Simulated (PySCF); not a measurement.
B2(mu-H)2(H)4 (B2H6), SMILES B.B (of the two monomers; the molecule is their bridged dimer), neutral, multiplicity 1.

Coordinates come from a PBE0-D3(BJ)/def2-TZVP optimisation. The isomer is the one that the SMILES or the coordinates give; other isomers of the formula were not compared.

Level of theory: PySCF 2.14.0 with TDDFT-M06-2X/def2-TZVPD.

Vertical excitations.  State labels are in the subgroup D2h.

| state | symmetry | energy (eV) | λ (nm) | f | main pairs |
|---|---|---|---|---|---|
| S1 | B1g | 6.74 | 184 | 0.000 | HOMO→LUMO 97 % |
| S2 | B2g | 7.78 | 159 | 0.000 | HOMO−1→LUMO 96 % |
| S3 | Au | 8.41 | 147 | 0.000 | HOMO−2→LUMO 95 % |
| S4 | B3g | 8.43 | 147 | 0.000 | HOMO→LUMO+1 93 % |
| S5 | B2u | 9.21 | 135 | 0.075 | HOMO→LUMO+2 92 % |
| S6 | B3g | 9.42 | 132 | 0.000 | HOMO→LUMO+3 90 % |
| S7 | Ag | 9.66 | 128 | 0.000 | HOMO−1→LUMO+1 89 % |
| S8 | B1u | 9.91 | 125 | 0.345 | HOMO−3→LUMO 52 %, HOMO→LUMO+5 41 % |
| S9 | Au | 9.96 | 124 | 0.000 | HOMO→LUMO+4 97 % |
| S10 | B3g | 10.26 | 121 | 0.000 | HOMO→LUMO+6 80 % |
| T1 | B1g | 6.45 | 192 | 0 | HOMO→LUMO 96 % |
| T2 | B2g | 7.39 | 168 | 0 | HOMO−1→LUMO 95 % |
| T3 | Au | 8.11 | 153 | 0 | HOMO−2→LUMO 93 % |
| T4 | B3g | 8.32 | 149 | 0 | HOMO→LUMO+1 91 % |
Triplets are in the Tamm–Dancoff approximation, which puts them higher than full response would, so one can lie above its singlet here.
